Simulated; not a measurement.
def2 core potentials replace the inner electrons of Cd.

## Cd2Cp2 (charge 0, multiplicity 1)

Method: the program with PBE0-D3(BJ)/def2-SVPD // PBE-D3(BJ)/def2-SVP.

```
Quantity                             Result
-------------  ----------------------------
HOMO                               -6.32 eV
dipole moment                        0.12 D
LUMO                               -1.31 eV
HOMO–LUMO gap                       5.01 eV
total energy                   -721.8029 Ha
cost           very roughly 70 core-seconds
```

```xyz
22

Cd     0.3429    -0.1179     1.2578
Cd    -0.3163     0.0128    -1.2546
C      1.2004     0.0132     3.4602
H      2.2960     0.0123     3.5346
C      0.3454     1.1723     3.5061
H      0.6856     2.2158     3.5240
C     -1.0025     0.7227     3.5780
H     -1.8903     1.3673     3.6156
C     -1.0062    -0.7017     3.5789
H     -1.8941    -1.3454     3.6271
C      0.3446    -1.1556     3.5070
H      0.6867    -2.1970     3.5671
C      1.2305    -0.0011    -3.6010
H      2.3269    -0.0025    -3.6586
C      0.4049     1.1557    -3.5233
H      0.7452     2.1990    -3.5425
C     -0.9630     0.7248    -3.4498
H     -1.8507     1.3694    -3.4945
C     -0.9640    -0.7249    -3.4835
H     -1.8544    -1.3647    -3.5392
C      0.3975    -1.1557    -3.5768
H      0.7346    -2.1988    -3.6323
```
Charge 0, spin multiplicity 1.
